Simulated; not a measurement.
Consider the substitution at a C–C bond: `BC(C)(C)Cl` + `OCCO` → `COCCO` + `BC(C)Cl`.

Computed with an electronic-structure code on PBE0-D4/def2-TZVP structures; ΔE is electronic, products minus reactants. CCSD(T)/CBS is the MP2 limit (def2-TZVPP, def2-QZVPP) plus CCSD(T) − MP2 in def2-TZVPP, frozen cores. This one scheme is used for every species. Functionals use def2-TZVPP. B3LYP here is the variant with VWN-RPA as its local correlation; programs differ in this. One conformer a species, not always the lowest. Close contacts that the SMILES don't draw, and that count in the energies: Cl···B 2.09 Å in `BC(C)(C)Cl`; Cl···B 2.13 Å in `BC(C)Cl`.

`BC(C)(C)Cl`:

Z-matrix (Å, degrees):
```
B
Cl 1 2.092
C 1 1.561 2 60.9
H 1 1.195 2 107.5 3 -113.9
H 1 1.195 2 107.5 3 113.9
C 3 1.500 1 120.5 2 102.3
C 3 1.500 1 120.5 2 -102.3
H 6 1.089 3 111.7 1 -28.9
H 6 1.095 3 107.5 1 89.3
H 6 1.093 3 112.3 1 -152.3
H 7 1.089 3 111.7 1 28.9
H 7 1.095 3 107.5 1 -89.3
H 7 1.093 3 112.3 1 152.3
```

`OCCO`:

Cartesian coordinates in Å:
```
O -0.517 0.567 1.520
C 0.487 -0.013 0.727
C -0.083 -0.580 -0.553
O -0.775 0.420 -1.282
H -1.090 1.055 0.917
H 1.272 0.722 0.484
H 0.955 -0.808 1.315
H -0.828 -1.344 -0.318
H 0.708 -1.045 -1.155
H -0.128 1.025 -1.656
```

`COCCO`:

```xyz
13

C     1.311    1.131    0.919
O     0.334    0.763   -0.015
C     0.099   -0.623   -0.045
C    -1.055   -0.864   -0.985
O    -2.225   -0.216   -0.549
H     1.417    2.215    0.878
H     2.281    0.671    0.687
H     1.023    0.838    1.937
H    -0.156   -0.985    0.962
H     0.994   -1.163   -0.389
H    -1.274   -1.933   -1.031
H    -0.771   -0.532   -1.994
H    -1.980    0.698   -0.372
```

`BC(C)Cl`:

```xyz
10

B     1.431    0.243    0.035
C     0.024   -0.185   -0.476
C    -1.164   -0.340    0.421
Cl    0.195    1.566   -1.086
H     2.398    0.015   -0.626
H     1.520    0.696    1.138
H    -0.029   -0.784   -1.383
H    -2.110   -0.192   -0.104
H    -1.110    0.344    1.269
H    -1.155   -1.363    0.812
```

CCSD(T)/CBS gives +54.2 kJ/mol.

(1) Another level gave +49.5 kJ/mol. Which?
A. HF/def2-TZVPP
B. MP2/def2-TZVPP
C. CCSD/def2-TZVPP
D. B3LYP/def2-TZVPP

Largest T1 diagnostic among the species: 0.011.

## Answers

(1) C. CCSD/def2-TZVPP 49.5, MP2/def2-TZVPP 57.7, HF/def2-TZVPP 34.3, B3LYP 41.6 kJ/mol.

In def2-TZVPP, CCSD(T) changes the Hartree–Fock value by +17.8 kJ/mol (the triples alone add +2.6 kJ/mol) and MP2 changes it by +23.4 kJ/mol. The D4 term adds +5.4 kJ/mol with B3LYP and +2.8 kJ/mol with PBE0; it sums over pairs of atoms, weighted by their polarisabilities, and B3LYP, whose exchange is more repulsive, gets the larger term.

CCSD(T)/CBS has its own doubt, a few kJ/mol and more with outer-core shells, so smaller differences from it don't rank the levels.

Wall-clock times of runs on species here (10 to 13 atoms): PBE0-D4/def2-TZVPP single point (4 runs), 2.9 to 6 s each on 2 to 4 threads; CCSD(T)/def2-QZVPP single point, 20 s on one NVIDIA H100 GPU, with 2 threads; PBE0-D4/def2-TZVP relaxation (4 runs), 16 to 56 s each on 2 to 4 threads, plus one NVIDIA H100 GPU for one of the runs; MP2/def2-QZVPP single point (3 runs), 17 to 42 s each on 2 to 4 threads, plus one NVIDIA H100 GPU for one of the runs; CCSD(T)/def2-TZVPP single point (4 runs), 11 s to 3.4 min each on 2 to 4 threads, plus one NVIDIA H100 GPU for 2 of the runs; PBE0-D4/def2-TZVP vibrational analysis, 4.3 min on 2 threads. They ran on various AMD EPYC and Arm Neoverse processors. The hosts and some GPUs were shared, so the times are rough. The program was a development build.
